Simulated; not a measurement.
Reactions of C3H5FTe, SMILES `C=C(F)[Te]C`.

Program: an electronic-structure code. Geometries: PBE0-D4/def2-TZVP. ΔE: electronic, gas phase. CBS: MP2 limit from def2 TZ/QZ plus the TZ coupled-cluster correction, frozen cores. This one scheme is used for every species. Elements past krypton have def2 core potentials. For Te outer-core shells are correlated without core-valence functions, which leaves a few kJ/mol of doubt a bond. One conformer a species, not always the lowest.

(1) Order these by ΔE at CCSD(T)/CBS, lowest first. (Best estimate.)
A. `C=C(F)[Te]C` + `FC(F)F` → `C[Te]C(F)(F)F` + `C=CF`
B. `C=C(F)[Te]C` + `C=C(N)[SiH3]` → `C=C(N)[Te]C` + `C=C(F)[SiH3]`
C. `C=C(F)[Te]C` + `O[SiH3]` → `C[Te][SiH2]O` + `C=CF`

Largest T1 diagnostic: 0.013, for `C=C(F)[SiH3]`.

Answers

(1) C (-91.4 kJ/mol), B (-4.4 kJ/mol), A (+22.5 kJ/mol).

Wall-clock times of runs on species here: PBE0-D4/def2-TZVP vibrational analysis (6 runs), 11 s to 3.3 min each. They ran on 2 to 4 threads of various AMD EPYC and Arm Neoverse processors (where recorded). Some shared hosts; development build.
